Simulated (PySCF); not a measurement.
Ligand exchange on a metal centre used in film growth or etching (Zn N(CH3)2-Br). Isolated molecules, 0 K electronic values unless said otherwise. One relaxed conformer stands for each flexible species; it need not be the lowest.

Method: TPSSh-D3(BJ)/def2-TZVP // TPSS-D3(BJ)/def2-SVP (PySCF). All candidates: neutral, multiplicity 1. 

```yaml
LUMO: -2.22 eV
HOMO–LUMO gap: 5.68 eV
HOMO: -7.90 eV
```

Which member has these values?
A) [Zn(N(CH3)2)(Br)]
B) [Zn(Br)2]
C) [Zn(N(CH3)2)2]

B, [Zn(Br)2]. The others give [Zn(N(CH3)2)(Br)]: -1.36 eV, 4.09 eV, -5.45 eV; [Zn(N(CH3)2)2]: -0.56 eV, 4.47 eV, -5.03 eV
